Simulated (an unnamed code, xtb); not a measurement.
One start relaxed at several levels (xtb for GFN2-xTB, else the unnamed code in def2-TZVP; the unnamed code runs restricted): SiCF4, start arrangement: three ligands on one centre, atom Si1.

```xyz
6

Si    -0.1279    -0.4346    -0.1779
C      0.4499     0.7904     1.1114
F     -0.3888     0.3504    -1.6401
F     -1.5621    -1.1562     0.3170
F      1.0344    -1.6273    -0.3992
F      0.5944     2.0772     0.7886
```
Charge 0, spin multiplicity 1.

Bonds are judged by distance (1.2 times the sum of covalent radii, 1.32 for bridging hydrogen, 1.5 where pieces are held stiffly; atoms across a flat four-ring of two O, N, S or halogen bridges, and doubly bridged s-block atoms, are not joined).

```csv
level,first stationary point,lowering from it (kcal/mol),final structure,point group,C–F bonds (Å),C–Si bonds (Å),F–Si bonds (Å),lowest mode (cm⁻¹),"rough cost (core-s, shared machine)"
GFN2-xTB,minimum,0.0,"network as at the start; three-dimensional, 5 bonds (1 C with 2 neighbours, 4 F with 1 neighbour, 1 Si with 4 neighbours) F[C][Si](F)(F)F",Cs,1.297,1.884,1.583 to 1.588,60,-
PBE-D3(BJ),minimum,0.0,"network as at the start; three-dimensional, 5 bonds (1 C with 2 neighbours, 4 F with 1 neighbour, 1 Si with 4 neighbours) F[C][Si](F)(F)F",Cs,[?],[?],[?],52,100
```

Task: Estimate the withheld PBE-D3(BJ) entries.

Result: 
- PBE-D3(BJ), C–F bonds (Å): 1.316
- PBE-D3(BJ), C–Si bonds (Å): 1.972
- PBE-D3(BJ), F–Si bonds (Å): 1.595 to 1.598

The multiplicity was held at 1; other spin states were not compared, and one may lie lower.
GFN2-xTB: Another start of this set ends 4.56 kcal/mol lower at this level (FC(F)=[Si](F)F; Cs).
